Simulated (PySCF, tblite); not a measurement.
Isomers of C6H9NSi2, one GFN2-xTB conformer each. Single-point energies are computed at PBE0/pcSseg-1 (PySCF, gas phase, no added dispersion term), electronic only.

Question: Rank them by PBE0/pcSseg-1 energy, lowest first (kJ/mol).
A. `[CH:1]#[C:2][SiH2:3][Si@H:4]1[CH2:5][C@H:6]([C:7]#[N:8])[CH2:9]1` with C2–Si3–Si4–C5 -42°, Si3–Si4–C5–C6 96°, Si4–C5–C6–C7 137°, C5–C6–C9–Si4 -16°, Si3–Si4–C9–C6 -96°
B. `[CH2:1]=[CH:2][CH2:3][SiH2:4][C:5]#[C:6][SiH2:7][C:8]#[N:9]` with C1–C2–C3–Si4 -108°, C2–C3–Si4–C5 -62°
C. `[CH:1]#[C:2][CH2:3][Si@@H:4]1[CH2:5][C@@H:6]([C:7]#[N:8])[SiH2:9]1` with C2–C3–Si4–C5 56°

Answer: B (0.0), A (31.1), C (38.5).

As drawn, the lowest has a C=C bond outside aromatic rings, which the highest lacks; the highest has a four-membered ring and an Si–Si bond, which the lowest lacks. Neighbours about 10 kJ/mol apart or less (C#C[SiH2][Si@H]1C[C@H](C#N)C1 and C#CC[Si@@H]1C[C@@H](C#N)[SiH2]1) can change places with a better method, another conformer or zero-point energy. GFN2-xTB itself gives, in the same order: 18.9, 3.1, 0.0. GFN2-xTB puts C#CC[Si@@H]1C[C@@H](C#N)[SiH2]1 lowest instead; measured from each level's own lowest isomer, the values differ by up to 38.5 kJ/mol (C#CC[Si@@H]1C[C@@H](C#N)[SiH2]1: 0.0 against 38.5).

Q: Which frontier levels, dipoles and rotational constants go with these structures?

A: 
| SMILES | HOMO (eV, PBE0/pcSseg-1) | LUMO (eV) | dipole (D) | A, B, C (MHz) |
| --- | --- | --- | --- | --- |
| C=CC[SiH2]C#C[SiH2]C#N | -7.32 | -1.15 | 3.61 | 1603, 506.2, 401.4 |
| C#C[SiH2][Si@H]1C[C@H](C#N)C1 | -8.18 | -0.88 | 4.13 | 2008, 696.3, 575.5 |
| C#CC[Si@@H]1C[C@@H](C#N)[SiH2]1 | -7.79 | -0.76 | 4.76 | 2095, 705.2, 676.0 |

Q: What happens when harmonic zero-point energies from GFN2-xTB frequencies are added?

A: 
```json
{"SMILES": "C=CC[SiH2]C#C[SiH2]C#N", "ZPE (kJ/mol)": "313.3", "electronic (kJ/mol)": "0.0", "with ZPE (kJ/mol)": "0.0"}
{"SMILES": "C#C[SiH2][Si@H]1C[C@H](C#N)C1", "ZPE (kJ/mol)": "323.9", "electronic (kJ/mol)": "31.1", "with ZPE (kJ/mol)": "41.7"}
{"SMILES": "C#CC[Si@@H]1C[C@@H](C#N)[SiH2]1", "ZPE (kJ/mol)": "322.0", "electronic (kJ/mol)": "38.5", "with ZPE (kJ/mol)": "47.2"}
```

The zero-point energies span 10.6 kJ/mol. The order is unchanged.

Wall-clock times with 18 atoms in the input, where recorded: PBE0/pcSseg-1 NMR shielding in PySCF (3 runs), 28 s to 2.3 min each. They ran on one thread of Arm Neoverse N1 or Intel Xeon at 2.5 GHz (where recorded). Each time covers all that its run computed. Some hosts were shared with other jobs.
